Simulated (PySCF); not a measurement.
Two species compared at the same levels of theory.

First species: CH₆Cl₃NSi₂.
SMILES: `[SiH3]N[SiH2]C(Cl)(Cl)Cl`

Second species: C4H4F3NO.
Cartesian coordinates in Å at the GFN2-xTB level; atoms count from 1:
```xyz
13
C4H4F3NO angstrom
C     -1.910    0.495   -0.047
O     -0.699    0.250    0.640
C      0.320   -0.268   -0.169
C      0.818    0.693   -1.150
N      1.169    1.465   -1.914
C      1.471   -0.677    0.768
F      1.072   -1.599    1.645
F      2.483   -1.215    0.073
F      1.962    0.348    1.456
H     -2.595    0.882    0.703
H     -2.313   -0.429   -0.474
H     -1.776    1.236   -0.841
H     -0.005   -1.180   -0.706
```

Levels: PBE0/def2-SVPD for dipole moment, HOMO energy, LUMO energy, HOMO–LUMO gap, static isotropic polarisability and electronic spatial extent ⟨r²⟩ about the centre of nuclear charge; TDDFT PBE0/def2-SVPD for lowest singlet excitation; TDA PBE0/def2-SVPD for lowest triplet excitation (Tamm–Dancoff); GFN2-xTB for rotational constant A and rotational constant C. Geometries: GFN2-xTB. All species are isolated and taken at one optimised geometry, non-relativistic unless stated; the electronic structure was computed with PySCF and density fitting.

The conformers computed, where there is a choice (atom-mapped SMILES and torsion angles):
- `[SiH3:1][NH:2][SiH2:3][C:4]([Cl:5])([Cl:6])[Cl:7]`: Si1–N2–Si3–C4 175°, N2–Si3–C4–Cl5 59°
- `[CH3:1][O:2][C@@H:3]([C:4]#[N:5])[C:6]([F:7])([F:8])[F:9]`: C1–O2–C3–C4 68°, O2–C3–C6–F7 60°

```tsv
property	column X	column Y
dipole moment	1.91 D	3.66 D
HOMO energy	-7.81 eV	-9.12 eV
LUMO energy	-0.91 eV	-0.53 eV
HOMO–LUMO gap	6.90 eV	8.59 eV
lowest singlet excitation	5.75 eV	7.02 eV
lowest triplet excitation (Tamm–Dancoff)	5.52 eV	6.26 eV
static isotropic polarisability	113.3 au	58.5 au
electronic spatial extent ⟨r²⟩ about the centre of nuclear charge	2202 bohr²	1113 bohr²
rotational constant A	1.641 GHz	2.167 GHz
rotational constant C	0.543 GHz	1.039 GHz
```

Question: Which column belongs to which species?

Answer: Column X is the first species and column Y the second. The first has 13 atoms and 98 electrons, the second 13 and 70.

Question: How does each property change from the first species to the second?

Answer: dipole moment +1.75 D; HOMO energy -1.31 eV; LUMO energy +0.38 eV; HOMO–LUMO gap +1.69 eV; lowest singlet excitation +1.27 eV; lowest triplet excitation (Tamm–Dancoff) +0.74 eV; static isotropic polarisability -54.8 au; electronic spatial extent ⟨r²⟩ about the centre of nuclear charge -1089 bohr²; rotational constant A +0.526 GHz; rotational constant C +0.496 GHz.

On the first: No computed singlet falls in the visible range (750 to 380 nm, 1.65 to 3.26 eV); S1 lies 2.49 eV above its blue end. The polarisability is 16.78 Å³ as a volume (1 au = 0.148185 Å³), or 1.16 au for each of the 98 electrons.

On the second: The principal polarisabilities are 49.4, 60.6 and 65.6 au; their mean is the isotropic value. S1 lies 1.57 eV below the HOMO–LUMO gap; its leading configuration is HOMO→LUMO, weight 0.98.

Run times: of two timed runs behind this (TDDFT PBE0/def2-SVPD; inputs of 13 atoms), the shorter took 45 s of wall time and the longer 88 s, on one thread of Arm Neoverse N1 or Arm Neoverse V1. The hosts were shared with other jobs, which can slow a run.
